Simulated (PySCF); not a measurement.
Compound: C6H10OS.
Structure used (PBE0-D3(BJ)/def2-SVP), in Å, numbered top down from 1:
```xyz
18
C6H10OS angstrom
C      2.229   -1.195   -0.686
C      0.744   -1.195   -0.811
C     -0.051   -2.269   -0.723
C     -1.546   -2.306   -0.788
C     -2.199   -0.974   -1.139
C     -1.544    0.192   -0.425
S      0.118    0.484   -1.114
O      0.857    1.391   -0.167
H      2.602   -2.199   -0.436
H      2.710   -0.862   -1.621
H      2.530   -0.482    0.097
H      0.443   -3.234   -0.553
H     -1.861   -3.081   -1.507
H     -1.918   -2.660    0.191
H     -2.141   -0.803   -2.229
H     -3.272   -1.006   -0.892
H     -1.395    0.027    0.655
H     -2.082    1.140   -0.568
```

Linear response at B3LYP/def2-SVPD (PySCF, frozen core in the response, non-relativistic).

Static isotropic polarisability: 95.61 au (14.17 Å³), principal values 72.7, 98.8, 115.3 au.

What is the polarisability at 1064 nm and at the sodium D line?

96.53 au at 1064 nm (+1.0 %), 98.75 au at 589.3 nm (+3.3 %). The rise at 589.3 nm is 3.42 times that at 1064 nm; a pure ω² law gives 3.26. The lowest singlet lies at 265 nm, shorter than both wavelengths.

What is the isotropic C6 coefficient between two such molecules, C6 = (3/π)∫α(iω)² dω?

3685 au (Eh·bohr⁶) by a ten-point quadrature over imaginary frequencies, which is 2200 eV·Å⁶ or 212 J·nm⁶/mol.

Which effective excitation energy ω̄ makes London's formula C6 = (3/4)α²ω̄ exact here?

ω̄ = 4·C6/(3α²) = 0.538 Eh = 14.6 eV. A one-pole form α(ω) = α/(1 − ω²/ω̄²) fitted to the 1064 nm value gives 11.9 eV.

What molar refraction at the D line follows from R = (4π/3)·N_A·α′, with α′ the polarisability volume?

α′ = 14.63 Å³ gives R = 36.91 cm³/mol, for isolated, non-vibrating species.

How many electrons N does the Slater–Kirkwood formula C6 = (3/4)·√N·α^(3/2) need to give this C6?

N = (4·C6/3)²/α³ = 27.6; the species has 70 electrons in all.

The lowest 6 singlets have (eV, f): 4.67, 0.020; 5.39, 0.008; 5.66, 0.012; 5.83, 0.005; 6.15, 0.027; 6.30, 0.027. What share of the static polarisability do they carry in the sum over states α = Σ f/ω²?

2.29 au, 2.4 % of α; the largest term, 0.68 au, is that of the state at 4.67 eV. Their oscillator strengths add up to 0.10. Higher states carry the rest.

One conformer stands for the species.

Time and hardware: the TDDFT B3LYP/def2-SVPD run behind this (18 atoms in its input) took 41 s on one thread of AMD EPYC 9R14, with a peak memory of 1 GiB. The host was shared with other jobs.
